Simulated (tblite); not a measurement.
Question: What does the GFN2-xTB structure of `CC1(C)C[C@]1(F)C(=O)Cl` look like in three dimensions?

Answer: 
```
atom  x, y, z in Å
C1    -1.7211   -0.0206    0.8686
C2    -0.4547    0.0503    0.0467
C3    -0.4024   -0.9483   -1.0832
C4     0.2116    1.3764   -0.1127
C5     0.8294    0.3625    0.8287
F6     0.6715    0.6041    2.1624
C7     2.1068   -0.2634    0.4722
O8     2.5371   -0.4033   -0.6318
Cl9    3.0059   -0.8457    1.8640
H10   -1.7052    0.6975    1.6837
H11   -1.8435   -1.0165    1.2896
H12   -2.5772    0.1924    0.2312
H13    0.5368   -0.8879   -1.6245
H14   -1.2159   -0.7464   -1.7772
H15   -0.5201   -1.9604   -0.7013
H16    0.7642    1.5790   -1.0176
H17   -0.2303    2.2423    0.3567
```

Any rigid rotation of these coordinates is as good. Atoms count from 1 in this order. The C–C distances run from 1.466 Å (C5–C7, drawn single) to 1.536 Å (C2–C5, drawn single), a spread of 0.070 Å. Of the pairs four or more bonds apart, O8···H13 is among the closest relative to their van der Waals radii: 2.29 Å, 84 % of the sum of Bondi's values. The 3-membered ring C2–C4–C5 has internal angles of 58.6° to 61.4°.

Bonds between heavy atoms (Å): C1–C2 1.511, C2–C3 1.509, C2–C4 1.493, C4–C5 1.515, C5–F6 1.365, C5–C7 1.466, C7=O8 1.193, C7–Cl9 1.756, C2–C5 1.536.

Structure optimised with GFN2-xTB, isolated species.

Point group: C1 (no symmetry element, even within 0.4 Å). Its GFN2-xTB frequencies are all real (lowest 51 cm⁻¹). The numbers are those of one conformer (C4–C5–C7–O8 -25°). 3 starts were optimised and ended at 0.00, 0.02 and 2.15 kcal/mol (GFN2-xTB); the lowest of these is shown.

Time: 0.61 s. Hardware: one thread of an Arm Neoverse V1, no GPU, on a shared host. These figures are those of the optimisation.

The numbers are calculated, not measured.
